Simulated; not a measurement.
**Which is lower?**

The two ends of one reaction step of CH₁₅FOSi₄, singlet (PBE0-D4/def2-TZVP).

A:

```xyz
22
angstrom
Si -0.8810 -0.3924 -0.8124
Si 1.6910 0.5428 3.1301
Si 1.3929 -0.9186 -1.0095
Si -2.1546 -2.1955 -1.5896
C -1.3205 1.2237 -1.6561
H 0.8601 2.3790 0.9488
F 0.9554 2.9681 0.2163
H -1.2007 -0.2902 0.6567
O 0.5851 1.2223 2.0865
H 2.2907 -0.6750 2.5283
H 2.7156 1.5862 3.3458
H 1.0303 0.1786 4.4085
H 1.6900 -2.1626 -0.2471
H 2.2583 0.1768 -0.4986
H 1.7162 -1.1577 -2.4426
H -3.6107 -1.9250 -1.4373
H -1.8686 -2.4307 -3.0314
H -1.8178 -3.4314 -0.8326
H -2.3770 1.4608 -1.5134
H -1.1296 1.1495 -2.7292
H -0.7153 2.0393 -1.2538
H -0.1096 0.6518 1.7325
```

B:

Si1  (-0.794, -0.140, -0.379)
Si2  (-0.618, -0.312, 1.947)
Si3  (1.181, -1.026, -1.283)
Si4  (-2.510, -1.617, -0.972)
C5  (-1.176, 1.617, -0.933)
H6  (2.441, 1.748, 0.248)
F7  (2.035, 2.007, -0.573)
H8  (2.209, 0.923, 2.171)
O9  (2.982, 1.187, 1.655)
H10  (0.364, 0.671, 2.507)
H11  (-1.903, -0.054, 2.652)
H12  (-0.132, -1.665, 2.334)
H13  (0.976, -2.483, -1.526)
H14  (2.333, -0.913, -0.345)
H15  (1.536, -0.379, -2.571)
H16  (-3.827, -1.141, -0.463)
H17  (-2.605, -1.750, -2.452)
H18  (-2.244, -2.964, -0.397)
H19  (-2.085, 1.985, -0.452)
H20  (-1.325, 1.643, -2.015)
H21  (-0.341, 2.275, -0.689)
H22  (3.503, 0.387, 1.535)
(Å)

Basis: def2-TZVPP; cores frozen in the correlated methods. B3LYP uses VWN-RPA correlation.

(1) Which structure is lower at CCSD(T), and by how much? (Judge from chemistry; the value comes from the calculation.)

No T1 diagnostic of these runs exceeds 0.013.

Answers

(1) By the calculation: A, by 66.4 kJ/mol (electronic energy, against the other). By their contacts, A is a complex of CH₁₀Si₃ ([CH3][SiH]([SiH3])[SiH3]) + SiH₄O ([OH][SiH3]) + HF and B is a complex of CH₁₂Si₄ ([CH3][Si]([SiH3])([SiH3])[SiH3]) + H₂O + HF.

All methods give the same order:

| method | E(B) − E(A) (kJ/mol) |
| --- | --- |
| SPW92 | 43.5 |
| PBE-D4 | 43.0 |
| BLYP-D4 | 63.5 |
| r2SCAN-D4 | 59.0 |
| B97M-V | 58.5 |
| PBE0-D4 | 49.6 |
| B3LYP-D4 | 67.5 |
| r2SCAN0-D4 | 61.6 |
| BHLYP-D4 | 74.8 |
| CAM-B3LYP-D4 | 75.4 |
| wB97X-V | 65.8 |
| wB97M-V | 67.1 |
| B2PLYP | 74.4 |
| PBE-QIDH | 61.7 |
| RPA on PBE | 69.9 |
| HF | 100.0 |
| MP2 | 69.1 |
| CCSD | 71.7 |
| CCSD(T) | 66.4 |

Labels in which every atom is bracketed show which atoms are joined, not bond orders.

For scale, one of the runs: CCSD(T)/def2-TZVPP, 471 basis functions, launched by `dft run in.yaml --threads 4 --pin off --events-out ev --progress --plain --max-ram 46080MiB --backend cuda --devices 0, --max-vram 37GiB`. Time: 22 s of wall clock on 4 CPU threads of an AMD EPYC 7R13 and a share of one NVIDIA H100; the host was shared. Peak host memory: 1.2 GiB.
